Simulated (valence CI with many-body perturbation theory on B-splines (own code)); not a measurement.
The numbers below are computed, except where a source is named.
**Hyperfine factors and g values of Cm LXXXIV**

Level of theory: relativistic CI+MBPT: three valence electrons over a frozen Dirac-Fock core [Ne], a basis of 11 s, 11 p, 9 d, 7 f, 5 g, 2 h, 1 i functions for each j, with the one-electron correlation potential Σ1, the two-electron term Σ2, the three-electron term Σ3, Breit, model QED; selected CI, second order for the rest (own B-spline code, finite nucleus).

The last digits are not significant, and no measured levels were compared; by estimate large intervals hold to a few tenths of a per cent, small ones and those within an open d or f shell to about a per cent.

A/g_I is the dipole constant over the nuclear g factor μ/I (μ in nuclear magnetons, uniformly magnetised nucleus), B/Q the quadrupole constant per barn. Both hold the static response of the core; the bare values leave it out. Large factors of s and p1/2 electrons are usually good to 5 to 10 %; those of open d and f shells near neutrality can be off by tens of per cent, and small factors of p3/2, d and f electrons come from cancelling terms and can be off by a factor of two or in sign, in half-filled shells by more. B is blank for J = 1/2, where it vanishes, and for nearly pure S terms. Energies count from the lowest level.

Levels are named by their leading jj configuration (3d3/2^4 stands for four electrons in 3d with j = 3/2), which in mixed levels can hold well under half, so a name can repeat and another be missing. Letters in brackets count levels of one name in rising energy.

```tsv
Level	E (× 10³ cm⁻¹)	g	A/g_I (MHz)	A/g_I bare	B/Q (MHz/b)	B/Q bare
(3s^2 3p1/2) J=1/2	0.00	0.630	8620000	8490000		
(3s 3p1/2^2) J=1/2	2112.0	2.016	2.34e+07	2.30e+07		
(3s^2 3p3/2) J=3/2	10580	1.309	558000	554000	1190000	1180000
(3s 3p1/2 3p3/2) J=3/2 [a]	12324	1.587	4530000	4460000	976000	966000
(3s 3p1/2 3p3/2) J=5/2	12538	1.312	6710000	6600000	1080000	1070000
(3s 3p1/2 3p3/2) J=3/2 [b]	12717	0.963	991000	985000	421000	419000
(3s 3p1/2 3p3/2) J=1/2	12880	1.292	-9750000	-9570000		
(3s^2 3d3/2) J=3/2	13273	0.839	-10400	3630	341000	342000
(3s 3p1/2 3d3/2) J=3/2 [a]	14663	0.631	-1550000	-1510000	316000	318000
(3p1/2^2 3p3/2) J=3/2	14878	1.129	1630000	1620000	798000	790000
(3s 3p1/2 3d3/2) J=5/2	14898	0.995	6580000	6470000	160000	165000
(3s 3p1/2 3d3/2) J=1/2	15220	0.412	-1.02e+07	-10000000		
(3s^2 3d5/2) J=5/2	15305	1.179	157000	163000	235000	238000
(3s 3p1/2 3d3/2) J=3/2 [b]	15364	1.255	5090000	5010000	357000	356000
(3s 3p1/2 3d5/2) J=5/2 [a]	17091	1.340	2110000	2090000	221000	223000
(3p1/2^2 3d3/2) J=3/2	17215	0.771	306000	309000	214000	219000
(3s 3p1/2 3d5/2) J=7/2	17270	1.217	4660000	4590000	136000	139000
(3s 3p1/2 3d5/2) J=5/2 [b]	17384	1.024	-56800	-43600	211000	213000
(3s 3p1/2 3d5/2) J=3/2	17418	1.113	-6110000	-5990000	126000	128000
(3p1/2^2 3d5/2) J=5/2	19600	1.179	99500	113000	195000	198000
(3s 3p3/2^2) J=5/2	23025	1.433	5140000	5060000	115000	114000
(3s 3p3/2^2) J=1/2	23454	1.943	2.35e+07	2.31e+07		
(3s 3p3/2^2) J=3/2	23535	1.179	-4040000	-3960000	-94300	-93300
(3s 3p3/2 3d3/2) J=5/2 [a]	25229	1.190	3640000	3590000	75600	74900
(3p1/2 3p3/2^2) J=3/2	25342	1.417	977000	973000	-64900	-65100
(3s 3p3/2 3d3/2) J=1/2 [a]	25480	1.996	1.59e+07	1.56e+07		
(3s 3p3/2 3d3/2) J=3/2 [a]	25499	1.237	497000	500000	62700	59000
(3p1/2 3p3/2^2) J=1/2	25559	0.773	2280000	2260000		
(3s 3p3/2 3d3/2) J=7/2	25565	1.190	3700000	3650000	1380000	1370000
(3s 3p3/2 3d3/2) J=5/2 [b]	25606	1.135	913000	909000	664000	657000
(3s 3p3/2 3d3/2) J=3/2 [b]	25921	1.003	1320000	1300000	-581000	-574000
(3s 3p3/2 3d3/2) J=5/2 [c]	26040	0.990	-308000	-291000	521000	521000
(3s 3p3/2 3d3/2) J=1/2 [b]	26135	0.614	6450000	6340000		
(3s 3p3/2 3d5/2) J=9/2	27440	1.309	2860000	2820000	1430000	1420000
(3p1/2 3p3/2 3d3/2) J=5/2 [a]	27464	0.944	2270000	2240000	-82300	-79800
(3p1/2 3p3/2 3d3/2) J=3/2 [a]	27568	0.870	1290000	1270000	-655000	-647000
(3p1/2 3p3/2 3d3/2) J=1/2 [a]	27605	0.167	4340000	4270000		
(3p1/2 3p3/2 3d3/2) J=7/2	27663	0.993	1560000	1550000	1360000	1350000
(3s 3p3/2 3d5/2) J=5/2 [a]	27687	1.333	4370000	4300000	-644000	-637000
(3s 3p3/2 3d5/2) J=7/2 [a]	27770	1.263	1970000	1950000	590000	588000
```

Time and hardware: the calculation behind this needed 78 s of wall time on one thread of Arm Neoverse V2. The host was shared with other jobs.
